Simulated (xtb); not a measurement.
xtb input (GFN1-xTB):

```bash
xtb mol.xyz --gfn 1 --opt tight --chrg 0 --uhf 0
```
mol.xyz:
```
3

Al    -0.00000000    -0.00000000    -0.06497518
O     -0.00000000    -0.00000000    -1.66227602
F      0.00000000     0.00000000     1.57143173
```

End of the output:

```
         :::::::::::::::::::::::::::::::::::::::::::::::::::::
         ::                     SUMMARY                     ::
         :::::::::::::::::::::::::::::::::::::::::::::::::::::
         :: total energy             -11.193205592909 Eh    ::
         :: gradient norm              0.000309190454 Eh/a0 ::
         :: HOMO-LUMO gap              4.456123962532 eV    ::
         ::.................................................::
         :: SCC energy               -11.231042025473 Eh    ::
         :: -> electrostatic           0.066078218279 Eh    ::
         :: repulsion energy           0.038224724574 Eh    ::
         :: dispersion energy         -0.000388292010 Eh    ::
         :: halogen bond corr.         0.000000000000 Eh    ::
         :: add. restraining           0.000000000000 Eh    ::
         :: total charge              -0.000000000000 e     ::
         :::::::::::::::::::::::::::::::::::::::::::::::::::::

           -------------------------------------------------
          |                Property Printout                |
           -------------------------------------------------

    * Orbital Energies and Occupations

         #    Occupation            Energy/Eh            Energy/eV
      -------------------------------------------------------------
         1        2.0000           -0.8604074             -23.4129
         2        2.0000           -0.7407427             -20.1566
         3        2.0000           -0.5837153             -15.8837
         4        2.0000           -0.5638638             -15.3435
         5        2.0000           -0.5638638             -15.3435
         6        2.0000           -0.5335325             -14.5182
         7        2.0000           -0.5230533             -14.2330
         8        2.0000           -0.5230533             -14.2330 (HOMO)
         9                         -0.3592938              -9.7769 (LUMO)
        10                         -0.1258595              -3.4248
        11                         -0.1258595              -3.4248
        12                         -0.0929009              -2.5280
        13                         -0.0929009              -2.5280
        14                         -0.0190930              -0.5195
        15                         -0.0190930              -0.5195
        16                          0.1160276               3.1573
        17                          0.8490237              23.1031
      -------------------------------------------------------------
                  HL-Gap            0.1637595 Eh            4.4561 eV
             Fermi-level           -0.4411736 Eh          -12.0049 eV

  Mulliken/CM5 charges         n(s)   n(p)   n(d)
     1Al    0.76798  0.76749   0.876  0.891  0.465
     2O    -0.48524 -0.50189   1.708  4.777  0.000
     3F    -0.28274 -0.26560   1.783  5.500  0.000

Wiberg/Mayer (AO) data.
largest (>0.10) Wiberg bond orders for each atom

 ---------------------------------------------------------------------------
     #   Z sym  total        # sym  WBO       # sym  WBO       # sym  WBO
 ---------------------------------------------------------------------------
     1  13 Al   3.288 --     2 O    2.145     3 F    1.143
     2   8 O    2.258 --     1 Al   2.145     3 F    0.112
     3   9 F    1.255 --     1 Al   1.143     2 O    0.112
 ---------------------------------------------------------------------------

Topologies differ in total number of bonds
Writing topology from bond orders to xtbtopo.mol

 dipole moment from electron density (au)
     X       Y       Z
  -0.0000  -0.0000   1.3444  total (Debye):    3.417

           -------------------------------------------------
          |                Geometry Summary                 |
           -------------------------------------------------

      molecular mass/u    :       61.9793466
   center of mass at/Å    :       -0.0000000      -0.0000000       0.0226052
Note: The following floating-point exceptions are signalling: IEEE_UNDERFLOW_FLAG IEEE_DENORMAL
normal termination of xtb
  moments of inertia/u·Å² :        0.1302372E-29   0.8820026E+02   0.8820026E+02
rotational constants/cm⁻¹ :        0.1294379E+32   0.1911291E+00   0.1911291E+00

 * 2 selected distances

     #   Z          #   Z                                           value/Å
     1  13 Al       2   8 O                                       1.5664872 (min)
     1  13 Al       3   9 F                                       1.6132211 (max)

 * 2 distinct bonds (by element types)

   Z      Z             #   av. dist./Å        max./Å        min./Å
   8 O   13 Al          1     1.5664872     1.5664872     1.5664872
   9 F   13 Al          1     1.6132211     1.6132211     1.6132211

optimized geometry written to: xtbopt.xyz

           -------------------------------------------------
          | TOTAL ENERGY              -11.193205592909 Eh   |
          | GRADIENT NORM               0.000309190454 Eh/α |
          | HOMO-LUMO GAP               4.456123962532 eV   |
           -------------------------------------------------

------------------------------------------------------------------------
------------------------------------------------------------------------
 total:
 SCF:
 ANC optimizer:
```
